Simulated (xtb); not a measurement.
Relaxation of H4Si4 (intended: SMILES [SiH]1=[SiH][SiH]=[SiH]1; flat start with 0.12 A of noise). Method: GFN2-xTB (xtb).

```bash
xtb start.xyz --gfn 2 --chrg 0 --uhf 0 --ohess vtight --cycles 600 --iterations 500
```

```xyz
8

Si    -0.337361     1.143748    -0.998065
Si     1.383111    -0.396423    -0.239067
Si     0.292937    -1.356615     1.020933
Si    -1.175853     0.212673     0.354250
H     -0.184181     2.463552    -2.350902
H      2.788223    -0.650375    -0.659316
H      0.022613    -2.053120     2.048760
H     -2.789490     0.636563     0.823406
```

Output:

```
   -------------------------------------------------
          |                Calculation Setup                |
           -------------------------------------------------

          program call               : xtb start.xyz --gfn 2 --chrg 0 --uhf 0 --ohess vtight --cycles 600 --iterations 500
          coordinate file            : start.xyz


molecular fragmentation (1/2 indicates fragments):
11112212
# atoms in fragment 1/2:     5     3
 fragment masses (1/2) :      113.35        3.02
CMA distance (Bohr)    :   2.308
constraining FC (au)   :  0.0500

           -------------------------------------------------
          |                 G F N 2 - x T B                 |
           -------------------------------------------------

        Reference                      10.1021/acs.jctc.8b01176
      * Hamiltonian:
        H0-scaling (s, p, d)           1.850000    2.230000    2.230000
        zeta-weighting                 0.500000
      * Dispersion:
        s8                             2.700000
        a1                             0.520000
        a2                             5.000000
        s9                             5.000000
      * Repulsion:
        kExp                           1.500000    1.000000
        rExp                           1.000000
      * Coulomb:
        alpha                          2.000000
        third order                    shell-resolved
        anisotropic                    true
        a3                             3.000000
        a5                             4.000000
        cn-shift                       1.200000
        cn-exp                         4.000000
        max-rad                        5.000000


          ...................................................
          :                      SETUP                      :
          :.................................................:
          :  # basis functions                  44          :
          :  # atomic orbitals                  40          :
          :  # shells                           16          :
          :  # electrons                        20          :
          :  max. iterations                   500          :
          :  Hamiltonian                  GFN2-xTB          :
          :  restarted?                      false          :
          :  GBSA solvation                  false          :
          :  PC potential                    false          :
          :  electronic temp.          300.0000000     K    :
          :  accuracy                    1.0000000          :
          :  -> integral cutoff          0.2500000E+02      :
          :  -> integral neglect         0.1000000E-07      :
          :  -> SCF convergence          0.1000000E-05 Eh   :
          :  -> wf. convergence          0.1000000E-03 e    :
          :  Broyden damping             0.4000000          :
          :  net charge                          0          :
          :  unpaired electrons                  0          :
          ...................................................

 iter      E             dE          RMSdq      gap      omega  full diag
   1     -8.7751901 -0.877519E+01  0.787E+00    0.85       0.0  T
   2     -8.7933554 -0.181653E-01  0.626E+00    0.92       1.0  T
   3     -8.7610211  0.323344E-01  0.562E+00    0.90       1.0  T
   4     -8.8221654 -0.611443E-01  0.313E+00    1.11       1.0  T
   5     -8.7957075  0.264580E-01  0.309E+00    0.98       1.0  T
   6     -8.8430260 -0.473186E-01  0.805E-01    1.02       1.0  T
   7     -8.8421150  0.910985E-03  0.767E-01    1.03       1.0  T
   8     -8.8432025 -0.108741E-02  0.333E-01    1.04       1.0  T
   9     -8.8433452 -0.142727E-03  0.109E-01    1.04       1.0  T
  10     -8.8433458 -0.653434E-06  0.561E-02    1.04       1.0  T
  11     -8.8433466 -0.815400E-06  0.291E-02    1.04       1.2  T
  12     -8.8433471 -0.485043E-06  0.134E-02    1.04       2.6  T
  13     -8.8433474 -0.317601E-06  0.643E-03    1.04       5.5  T
  14     -8.8433475 -0.693701E-07  0.222E-03    1.04      15.9  T
  15     -8.8433475 -0.216578E-08  0.121E-03    1.04      29.1  T
  16     -8.8433475 -0.839345E-09  0.494E-04    1.04      71.5  T
  17     -8.8433475  0.176479E-09  0.324E-04    1.04     109.2  T

   *** convergence criteria satisfied after 17 iterations ***

         #    Occupation            Energy/Eh            Energy/eV
      -------------------------------------------------------------
         1        2.0000           -0.7947489             -21.6262
       ...           ...                  ...                  ...
         4        2.0000           -0.4976261             -13.5411
         5        2.0000           -0.4168517             -11.3431
         6        2.0000           -0.3810084             -10.3678
         7        2.0000           -0.3493482              -9.5062
         8        2.0000           -0.3300763              -8.9818
         9        2.0000           -0.3145263              -8.5587
[...]
 ---------------------------------------------------------------------------
     1  14 Si   3.355 --     4 Si   1.136     2 Si   1.136     5 H    0.872
                             3 Si   0.120
     2  14 Si   3.523 --     3 Si   1.142     1 Si   1.136     6 H    0.882
                             4 Si   0.260
     3  14 Si   3.367 --     2 Si   1.142     4 Si   1.142     7 H    0.872
                             1 Si   0.120
     4  14 Si   3.523 --     3 Si   1.142     1 Si   1.136     8 H    0.882
                             2 Si   0.260
     5   1 H    0.968 --     1 Si   0.872
     6   1 H    0.979 --     2 Si   0.882
     7   1 H    0.968 --     3 Si   0.872
     8   1 H    0.979 --     4 Si   0.882
 ---------------------------------------------------------------------------

Topologies differ in total number of bonds
Writing topology from bond orders to xtbtopo.mol

molecular dipole:
                 x           y           z       tot (Debye)
 q only:       -0.248      -0.427      -0.259
   full:        0.055       0.093       0.058       0.311
molecular quadrupole (traceless):
                xx          xy          yy          xz          yz          zz
 q only:        0.177       2.653       1.893       1.014       4.101      -2.071
  q+dip:        4.135      -0.482      -0.799      -2.062       3.832      -3.336
   full:        3.947       0.658       0.083      -1.536       5.278      -4.030

           -------------------------------------------------
          |                Geometry Summary                 |
           -------------------------------------------------

      molecular mass/u    :      116.3737578
   center of mass at/Å    :       -0.1254261      -0.2169241      -0.1306329
  moments of inertia/u·Å² :        0.1518105E+03   0.1830948E+03   0.3147850E+03
rotational constants/cm⁻¹ :        0.1110439E+00   0.9207051E-01   0.5355285E-01

 * 8 selected distances

     #   Z          #   Z                                           value/Å
     1  14 Si       2  14 Si                                      2.3098394 (max)
     2  14 Si       3  14 Si                                      2.3073128
Molecule has the following symmetry elements: (C2) 2*(sigma)
It seems to be the C2v point group
     1  14 Si       4  14 Si                                      2.3097658
     3  14 Si       4  14 Si                                      2.3072961
     1  14 Si       5   1 H                                       1.4857287
     2  14 Si       6   1 H                                       1.4794802
     3  14 Si       7   1 H                                       1.4846610
     4  14 Si       8   1 H                                       1.4794753 (min)

 * 2 distinct bonds (by element types)

   Z      Z             #   av. dist./Å        max./Å        min./Å
   1 H   14 Si          4     1.4823363     1.4857287     1.4794753
  14 Si  14 Si          4     2.3085535     2.3098394     2.3072961

           -------------------------------------------------
          |               Frequency Printout                |
           -------------------------------------------------
 projected vibrational frequencies (cm⁻¹)
eigval :       -0.00    -0.00     0.00     0.00     0.00     0.00
eigval :       56.62   102.23   222.32   299.14   321.79   332.36
eigval :      358.20   411.09   447.14   479.04   481.41   511.65
eigval :      529.58   589.53  1963.31  1977.56  2039.97  2048.70
 reduced masses (amu)
   1: 25.39   2: 27.08   3: 26.71   4: 26.20   5: 26.01   6: 25.69   7:  8.07   8: 21.91
   9: 25.53  10:  9.57  11:  4.92  12:  3.93  13: 26.92  14: 19.28  15:  4.55  16: 12.48
  17:  2.00  18: 20.44  19: 20.01  20:  4.69  21:  1.91  22:  1.93  23:  1.96  24:  1.93
 IR intensities (km·mol⁻¹)
   1:  0.01   2:  0.00   3:  0.00   4:  0.02   5:  0.03   6:  0.01   7:  7.34   8:  2.93
   9:  1.07  10: 21.50  11:  9.51  12:  0.23  13:  0.06  14:  1.37  15:140.61  16: 41.56
  17:  0.11  18: 13.65  19:171.67  20:136.07  21:568.43  22:401.45  23:******  24: 26.92
 Raman intensities (Ä⁴*amu⁻¹)
   1:  0.00   2:  0.00   3:  0.00   4:  0.00   5:  0.00   6:  0.00   7:  0.00   8:  0.00
   9:  0.00  10:  0.00  11:  0.00  12:  0.00  13:  0.00  14:  0.00  15:  0.00  16:  0.00
  17:  0.00  18:  0.00  19:  0.00  20:  0.00  21:  0.00  22:  0.00  23:  0.00  24:  0.00
 output can be read by thermo (or use thermo option).
 writing <g98.out> molden fake output.
 recommended (thermochemical) frequency scaling factor: 1.0
           -------------------------------------------------
          |             Thermodynamic Functions             |
           -------------------------------------------------

c2v symmetry found (for desy threshold:  0.10E+00) used in thermo

          ...................................................
          :                      SETUP                      :
          :.................................................:
          :  # frequencies                          18      :
          :  # imaginary freq.                       0      :
          :  linear?                             false      :
          :  only rotor calc.                    false      :
          :  symmetry                              c2v      :
          :  rotational number                       2      :
          :  scaling factor                  1.0000000      :
          :  rotor cutoff                   50.0000000 cm⁻¹ :
          :  imag. cutoff                  -20.0000000 cm⁻¹ :
          :.................................................:

    mode    ω/cm⁻¹     T·S(HO)/kcal·mol⁻¹    T·S(FR)/kcal·mol⁻¹   T·S(vib)
   ------------------------------------------------------------------------
       1     56.62    -1.36302 ( 62.19%)    -1.01930 ( 37.81%)    -1.23305
       2    102.23    -1.01709 ( 94.59%)    -0.84445 (  5.41%)    -1.00775
       3    222.32    -0.57844 ( 99.74%)    -0.61442 (  0.26%)    -0.57853
       4    299.14    -0.42388 ( 99.92%)    -0.52653 (  0.08%)    -0.42396
   ------------------------------------------------------------------------

   temp. (K)  partition function   enthalpy   heat capacity  entropy
                                   cal/mol     cal/K/mol   cal/K/mol   J/K/mol
 298.15  VIB   83.7                 3298.618     20.691     19.396
         ROT  0.113E+06              888.752      2.981     26.103
         INT  0.946E+07             4187.370     23.672     45.499
         TR   0.121E+28             1481.254      4.968     40.152
         TOT                        5668.6238    28.6397    85.6509   358.3633

       T/K    H(0)-H(T)+PV         H(T)/Eh          T*S/Eh         G(T)/Eh
   ------------------------------------------------------------------------
    298.15    0.903353E-02    0.390407E-01    0.406955E-01   -0.165479E-02
   ------------------------------------------------------------------------

         :::::::::::::::::::::::::::::::::::::::::::::::::::::
         ::                  THERMODYNAMIC                  ::
         :::::::::::::::::::::::::::::::::::::::::::::::::::::
         :: total free energy          -8.765216888194 Eh   ::
         ::.................................................::
         :: total energy               -8.763562100799 Eh   ::
         :: zero point energy           0.030007185617 Eh   ::
         :: G(RRHO) w/o ZPVE           -0.031661973012 Eh   ::
         :: G(RRHO) contrib.           -0.001654787395 Eh   ::
         :::::::::::::::::::::::::::::::::::::::::::::::::::::

optimized geometry written to: xtbopt.xyz


           -------------------------------------------------
          | TOTAL ENERGY               -8.763562100799 Eh   |
          | TOTAL ENTHALPY             -8.724521388139 Eh   |
          | TOTAL FREE ENERGY          -8.765216888194 Eh   |
          | GRADIENT NORM               0.000440580388 Eh/α |
          | HOMO-LUMO GAP               0.708962095476 eV   |
           -------------------------------------------------
```

xtb reports convergence, with a final gradient norm of 0.00044 Eh/bohr. The relaxed ring is puckered (C2v) and has no imaginary frequency at this level.
